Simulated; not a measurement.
`CBC([SiH3])Cl` + H₂O → `OC([SiH3])Cl` + `BC`  (formal hydrolysis of a C–B bond)

Program: an electronic-structure code. Geometries: PBE0-D4/def2-TZVP. ΔE: electronic, gas phase. CCSD(T)/CBS is the MP2 limit (def2-TZVPP, def2-QZVPP) plus CCSD(T) − MP2 in def2-TZVPP, frozen cores. This one scheme is used for every species. DFT in def2-TZVPP. B3LYP here is the variant with VWN-RPA as its local correlation; programs differ in this. One conformer a species, not always the lowest.

| level | ΔE (kcal/mol) | difference from CCSD(T)/CBS |
| --- | --- | --- |
| r2SCAN-D4 | 24.7 | -2.0 |
| PBE0-D4 | 25.7 | -1.0 |
| B3LYP-D4 | 23.8 | -2.9 |
| ωB97X-V | 23.5 | -3.2 |
| ωB97M-V | 24.9 | -1.8 |
| PBE | 23.3 | -3.4 |
| r2SCAN | 24.2 | -2.5 |
| PBE0 | 24.4 | -2.3 |
| B3LYP | 21.5 | -5.2 |
| HF/def2-TZVPP | 20.1 | -6.6 |
| CCSD/def2-TZVPP | 25.3 | -1.4 |
| CCSD(T)/def2-TZVPP | 25.7 | -1.0 |
| MP2/def2-QZVPP | 28.2 | 1.5 |
| SCS-MP2/def2-QZVPP | 25.8 | -0.9 |
| MP2/CBS(def2) | 28.6 | 1.9 |
| CCSD/CBS(def2) | 26.3 | -0.4 |
| CCSD(T)/CBS | 26.7 | 0 |

Largest T1 diagnostic among the species: 0.011.

From PBE to PBE0 (25 % exact exchange), in def2-TZVPP and without D4, ΔE moves by +1.0 kcal/mol. The D4 term adds +2.2 kcal/mol with B3LYP and +1.3 kcal/mol with PBE0; it sums over pairs of atoms, weighted by their polarisabilities, and B3LYP, whose exchange is more repulsive, gets the larger term. In def2-TZVPP, CCSD(T) changes the Hartree–Fock value by +5.6 kcal/mol (the triples alone add +0.4 kcal/mol) and MP2 changes it by +7.5 kcal/mol.

CCSD(T)/CBS has its own doubt, a few kJ/mol and more with outer-core shells, so smaller differences from it don't rank the levels.

Wall-clock times of runs on species here (3 to 13 atoms): PBE0-D4/def2-TZVPP single point (4 runs), 0.2 to 3.7 s each; CCSD(T)/def2-TZVPP single point (4 runs), 0.3 s to 3.7 min each. They ran on 2 to 4 threads of Arm Neoverse V2 (where recorded). Some hosts were shared with other jobs. The program was a development build.
